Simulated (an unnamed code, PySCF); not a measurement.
Series GeXY, Y = H, computed as singlets and as triplets. Isolated molecules, 0 K electronic values unless said otherwise. One relaxed conformer stands for each flexible species; it need not be the lowest. Strings in code marks are SMILES.

Quantity: adiabatic spin-state energy, in kcal/mol. HF references are unrestricted for open shells and restricted for singlets. The restricted reference of `[GeH2]`, `[F][GeH]` and `[Cl][GeH]` is unstable towards unrestricted orbitals.

Level 1: frozen-core CCSD(T) with HF/cc-pV5Z and the correlation energy extrapolated as X^-3 from cc-pVQZ and cc-pV5Z // PBE0-D3(BJ)/def2-TZVP (unnamed code)
Level 2: frozen-core CCSD(T)/cc-pVQZ // PBE0-D3(BJ)/def2-TZVP (unnamed code)
Level 3: PBE-D3(BJ)/def2-TZVP // PBE0-D3(BJ)/def2-TZVP (PySCF)
Level 4: B3LYP/6-31G* // PBE0-D3(BJ)/def2-TZVP (PySCF)

```tsv
species	level 2	level 3	level 4
`[GeH2]`: multiplicity 3 minus multiplicity 1	22.7	23.6	27.0
`[Cl][GeH]`: multiplicity 3 minus multiplicity 1	38.5	38.7	42.0
`[F][GeH]`: multiplicity 3 minus multiplicity 1	43.1	43.1	46.3
```

Problem. What does level 1 give for each?

Solution. 
- `[GeH2]`: multiplicity 3 minus multiplicity 1: 22.6
- `[Cl][GeH]`: multiplicity 3 minus multiplicity 1: 38.5
- `[F][GeH]`: multiplicity 3 minus multiplicity 1: 43.2
